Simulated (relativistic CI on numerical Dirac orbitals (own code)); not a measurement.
Radial Dirac CI calculation of Cf52+.

Command:

```sh
python run_levels.py task.json out
```

Input:

```
atom Cf  Z=98  charge=52  electrons=46
nucleus A=251  rms_radius_fm=5.8435
hamiltonian dirac-coulomb  breit=on  qed=on  c_scale=1.25
orbitals kli  potential=per-configuration
slater_scale 1
correlation none
mixing on
grid step=0.0125 r_max=2.8
scf mixing=0.05 start=green max_iterations=150 tolerance=2e-08 node_fill=0.01
configurations
  [Kr] 4d10
end
```

Output:

```
SCF 1: [Kr] 4d10
 iter      energy (Ha)   residual   last orbital (Ha)
    1    -29425.422477   8.26e+00   -185.13170
    2    -29461.662612   7.82e+00   -180.82229
    3    -29768.170025   4.06e-01   -117.62380
    4    -29769.224899   1.94e-01   -119.57293
    5    -29769.309161   4.73e-02   -117.11251
    6    -29769.314627   3.98e-03   -117.45871
    7    -29769.314843   2.49e-03   -117.45004
    8    -29769.315186   4.77e-05   -117.43596
    9    -29769.315185   2.87e-05   -117.43600
   10    -29769.315184   2.43e-06   -117.43607
   11    -29769.315184   1.86e-07   -117.43605
   12    -29769.315184   3.03e-09   -117.43605
orbital energies (Ha): 3p3/2 -277.8150  3d3/2 -256.8029  3d5/2 -251.0987  4s -142.6016  4p1/2 -136.7570  4p3/2 -128.8043  4d3/2 -119.2185  4d5/2 -117.4361
configuration averages (Ha): Dirac-Coulomb, Breit, QED
  4d10                        -29769.315184   27.741963   23.317544
levels: no., configuration, term, J, E (cm-1), weight
   1 4d10                   1S   0                0.0  1.00
lowest total energy -29718.255676 Ha
end: converged
```

Against the reference input this run has: SCF mixing 0.05, node fill of the KLI weights 0.01, speed of light × 1.25. The reference run ends at -31089.868227 Ha with Breit and QED terms. With a changed speed of light or nuclear radius the levels are not those of the real ion, and the QED model is not rescaled.
